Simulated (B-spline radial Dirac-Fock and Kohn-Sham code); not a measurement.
Level of theory: Dirac-Fock (average of configuration) total-energy differences with a finite nucleus, the Breit interaction including its frequency dependence, and self-energy and vacuum-polarisation corrections; a radial B-spline solver. No correlation.

Q: Identify the element and charge state from the binding energies below (tabulated ground configuration; the least bound level is included).

```tsv
level	binding energy (eV)
K	113130.1
L1	27459.6
L2,3	24825.7
```

A: Ra⁸⁰⁺: Z = 88 with 8 electrons, [He] 2s2 2p4. The hydrogen-like estimate √(E/Ry) = 91.2 for the K level lies 3.2 above Z (screening lowers it, relativity raises it); the outermost level, at 24825.7 eV, fixes the charge.

Q: Identify the element and charge state from the binding energies below (tabulated ground configuration; the least bound level is included).

| level | binding energy (eV) |
| --- | --- |
| 2s | 18616.2 |
| 2p1/2 | 17892.8 |
| 2p3/2 | 15172.4 |
| 3d5/2 | 3434.7 |
| 4f5/2 | 757.3 |
| 5s | 684.6 |
| 5p | 602.1 |

A: Rn²²⁺: Z = 86 with 64 electrons, [Kr] 4d10 4f14 5s2 5p2.

Q: An atom or ion in its tabulated ground configuration has these computed binding energies (the last is its least bound level). Which is it?

| level | binding energy (eV) |
| --- | --- |
| K | 139094.9 |
| L1 | 32530.1 |
| L2 | 31709.6 |
| M1 | 12866.8 |
| M2,3 | 11648.8 |

A: Bk⁸⁰⁺: Z = 97 with 17 electrons, [Ne] 3s2 3p5. The hydrogen-like estimate √(E/Ry) = 101.1 for the K level lies 4.1 above Z (screening lowers it, relativity raises it); the outermost level, at 11648.8 eV, fixes the charge.
